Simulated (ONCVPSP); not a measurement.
**Logarithmic derivatives: samarium, ONCV**

| Property | Result |
| --- | --- |
| Element | Sm (Z = 62) |
| Generator | ONCVPSP 4.0.1 |
| Type | optimised norm-conserving Vanderbilt (ONCV) |
| Functional | Wu-Cohen |
| Relativity | scalar-relativistic |
| Frozen core | [Kr] |
| Valence charge | 26 |
| Reference configuration | 4d10 4f6 5s2 5p6 6s2 |
| Partial waves | 5s+6s: rc 2.10 bohr, ncon 4, nbas 7, qcut 6.8 1/bohr, 2 projectors; 5p: rc 2.15 bohr, ncon 4, nbas 7, qcut 7.6 1/bohr, 2 projectors, debl 1.1 Ha; 4d: rc 0.65 bohr, ncon 4, nbas 8, qcut 16.6 1/bohr, 2 projectors, debl 3.8 Ha; 4f: rc 1.60 bohr, ncon 4, nbas 9, qcut 9.8 1/bohr, 2 projectors, debl 3.3 Ha |
| Local potential | polynomial inside 0.45 bohr (lpopt 3, dvloc0 0 Ha) |
| Core correction | Teter function, fcfact 5.75, rcfact 1.45 |

In the d channel the program set the typed energies aside and used -4.731, 0.250 Ha.

The phase is arctan(r·R′/R) of the radial function R(r), unwrapped; energies in Ha, scanned from -6 to 5 Ha. A pole is an energy at which the radial function vanishes at the test radius. The pseudo phase is shifted by a multiple of π to meet the all-electron one at the reference energy, and phase errors are pseudo minus all-electron; the curves can meet again beyond the range given. Levels narrower than the energy grid can be missing from the lists of poles. Where the grid stepped over a known ghost or core level, its pole and its step of π were put in at the level’s energy.

Q: For each channel, where are the poles, and over which energies does the pseudopotential scatter like the atom?

A:

```json
{"channel": "s", "radius (bohr)": "2.13", "reference energy (Ha)": "-0.13", "poles, all-electron": "-1.21, 4.72", "poles, pseudo": "-2.60, -1.21, 4.71", "unbroken range about the reference energy with phases within 0.05 rad": "above -2.6", "phase error 1 Ha above the reference energy (rad)": "+0.001"}
{"channel": "p", "radius (bohr)": "2.18", "reference energy (Ha)": "-0.85", "poles, all-electron": "-0.26", "poles, pseudo": "-0.26", "unbroken range about the reference energy with phases within 0.05 rad": "the whole range", "phase error 1 Ha above the reference energy (rad)": "+0.000"}
{"channel": "d", "radius (bohr)": "0.66", "reference energy (Ha)": "-4.73", "poles, all-electron": "none", "poles, pseudo": "none", "unbroken range about the reference energy with phases within 0.05 rad": "the whole range", "phase error 1 Ha above the reference energy (rad)": "+0.000"}
{"channel": "f", "radius (bohr)": "1.63", "reference energy (Ha)": "-0.09", "poles, all-electron": "0.26", "poles, pseudo": "0.25, 4.88", "unbroken range about the reference energy with phases within 0.05 rad": "below 4.5", "phase error 1 Ha above the reference energy (rad)": "-0.012"}
```

Note: ghosts flagged at negative energy: s at -1273.4 eV, s at -70.8 eV, p at -691.9 eV; GHOST(+) flagged for f at 130.8 eV. A true bound ghost makes a file unfit for plane-wave use.

Phases in the f channel:

| E (Ha) | all-electron | pseudo |
| --- | --- | --- |
| -5.96 | 1.364 | 1.362 |
| -5.40 | 1.352 | 1.350 |
| -4.84 | 1.338 | 1.336 |
| -4.28 | 1.321 | 1.318 |
| -3.72 | 1.299 | 1.296 |
| -3.16 | 1.272 | 1.268 |
| -2.60 | 1.234 | 1.230 |
| -2.04 | 1.177 | 1.171 |
| -1.48 | 1.078 | 1.070 |
| -0.92 | 0.830 | 0.817 |
| -0.36 | -0.408 | -0.417 |
| 0.20 | -1.531 | -1.534 |
| 0.76 | -1.822 | -1.832 |
| 1.32 | -2.068 | -2.087 |
| 1.88 | -2.494 | -2.528 |
| 2.44 | -3.334 | -3.359 |
| 3.00 | -4.020 | -4.022 |
| 3.56 | -4.319 | -4.322 |
| 4.12 | -4.466 | -4.484 |
| 4.68 | -4.554 | -4.624 |

The ONCVPSP run behind this took 6.8 s (wall time) on one thread (processor not recorded).
